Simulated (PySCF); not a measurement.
C$_{2}$F$_{6}$, charge +2, triplet, at the geometry of the source list (a state made from the parent by changing its charge; the spin is typed, not shown lowest); B3LYP/3-21G in PySCF.

PySCF was given this input:
```python
from pyscf import gto, scf, dft

mol = gto.M(
    atom='''
F     1.396600   -0.293400   -1.026600
C     0.764800   -0.070200    0.119500
F     1.255500    1.039000    0.659300
F     1.016600   -1.082600    0.940700
C    -0.764800    0.070200   -0.119500
F    -1.016700    1.082700   -0.940600
F    -1.255500   -1.039000   -0.659400
F    -1.396600    0.293300    1.026600
''',
    basis='3-21g',
    charge=2,
    spin=2,
    verbose=3,
)

mf = dft.UKS(mol)
mf.xc = 'b3lyp'
mf.kernel()
mf.analyze()
```

The log (banner, timings and long lists left out):

```
converged SCF energy = -670.28964619906  <S^2> = 2.006145  2S+1 = 3.0040939
**** MO energy ****
                             alpha | beta                alpha | beta
MO #1   energy= -25.2429824093905  | -25.2329568140062  occ= 1 | 1
MO #2   energy= -25.2425603709758  | -25.2325327011933  occ= 1 | 1
MO #3   energy= -25.2417205949274  | -25.231691550012   occ= 1 | 1
MO #4   energy= -25.2416895624576  | -25.2316652230676  occ= 1 | 1
MO #5   energy= -25.2413884129309  | -25.2313580581692  occ= 1 | 1
MO #6   energy= -25.2413572565841  | -25.2313315789912  occ= 1 | 1
MO #7   energy= -11.0038909399407  | -11.0019402978822  occ= 1 | 1
MO #8   energy= -11.0025699391705  | -11.0005744275713  occ= 1 | 1
MO #9   energy= -1.95736585757586  | -1.93794760079714  occ= 1 | 1
MO #10  energy= -1.93265525885536  | -1.91219081665319  occ= 1 | 1
MO #11  energy= -1.85157881776962  | -1.82721989184413  occ= 1 | 1
MO #12  energy= -1.85157497883152  | -1.82720246770064  occ= 1 | 1
MO #13  energy= -1.84142792082972  | -1.81633487134418  occ= 1 | 1
MO #14  energy= -1.84142498599282  | -1.81631748196008  occ= 1 | 1
MO #15  energy= -1.3943296930194   | -1.36471445633807  occ= 1 | 1
MO #16  energy= -1.2416673524312   | -1.22789027716434  occ= 1 | 1
MO #17  energy= -1.21020632706842  | -1.19747711127157  occ= 1 | 1
MO #18  energy= -1.19292325260227  | -1.17199712638837  occ= 1 | 1
MO #19  energy= -1.19291523918295  | -1.17198705496034  occ= 1 | 1
MO #20  energy= -1.15864771330379  | -1.13867065851397  occ= 1 | 1
MO #21  energy= -1.15864404999847  | -1.13865909162282  occ= 1 | 1
MO #22  energy= -1.07784692156597  | -1.03999841713677  occ= 1 | 1
MO #23  energy= -1.0552158306249   | -1.01288372468422  occ= 1 | 1
MO #24  energy= -1.05518271021721  | -1.01285668818667  occ= 1 | 1
MO #25  energy= -1.04623694611785  | -1.00197496294943  occ= 1 | 1
MO #26  energy= -1.04619859262086  | -1.00192919199163  occ= 1 | 1
MO #27  energy= -1.02125143051611  | -0.993728909968033 occ= 1 | 1
MO #28  energy= -1.02124277931477  | -0.993718549974658 occ= 1 | 1
MO #29  energy= -1.00484111255569  | -0.97457065746726  occ= 1 | 1
MO #30  energy= -1.00483806719813  | -0.97456552911414  occ= 1 | 1
MO #31  energy= -1.00482574953462  | -0.947814508165002 occ= 1 | 1
MO #32  energy= -1.00071120026483  | -0.908516151828759 occ= 1 | 0
MO #33  energy= -0.967077385683405 | -0.874755453296779 occ= 1 | 0
MO #34  energy= -0.493476902135138 | -0.474889463697029 occ= 0 | 0
MO #35  energy= -0.493426159522414 | -0.474840465187341 occ= 0 | 0
MO #36  energy= -0.406563293008704 | -0.383608690048451 occ= 0 | 0
MO #37  energy= -0.365021227309061 | -0.355493038273166 occ= 0 | 0
MO #38  energy= -0.356205131878195 | -0.345297013207375 occ= 0 | 0
MO #39  energy= -0.324624044041755 | -0.314634189349593 occ= 0 | 0
MO #40  energy= -0.324544720184041 | -0.314551580559781 occ= 0 | 0
MO #41  energy= 0.0684943233892004 | 0.0699225125640717 occ= 0 | 0

To work with the spin densities directly, `use mulliken_meta_spin()` only printing them here.

 ** Mulliken spin pop alpha/beta on meta-lowdin orthogonal AOs **
 ** Mulliken Spin Density (per atom)  **
spin density of  0 F =      0.32293
spin density of  1 C =      0.03114
spin density of  2 F =      0.32281
spin density of  3 F =      0.32306
spin density of  4 C =      0.03117
spin density of  5 F =      0.32310
spin density of  6 F =      0.32286
spin density of  7 F =      0.32291
 ** Mulliken pop alpha/beta on meta-lowdin orthogonal AOs **
 ** Mulliken atomic charges   ( Nelec_alpha | Nelec_beta ) **
charge of  0F =      0.10656  (     4.60818      4.28525 )
charge of  1C =      0.68041  (     2.67537      2.64423 )
charge of  2F =      0.10647  (     4.60817      4.28536 )
charge of  3F =      0.10655  (     4.60826      4.28519 )
charge of  4C =      0.68041  (     2.67538      2.64421 )
charge of  5F =      0.10654  (     4.60828      4.28518 )
charge of  6F =      0.10650  (     4.60818      4.28532 )
charge of  7F =      0.10656  (     4.60818      4.28527 )

WARN: System has nonzero charge 2; the dipole moment is origin-dependent.
Location of origin: [0. 0. 0.]

Dipole moment(X, Y, Z, Debye): -0.00009, -0.00021, -0.00007
```
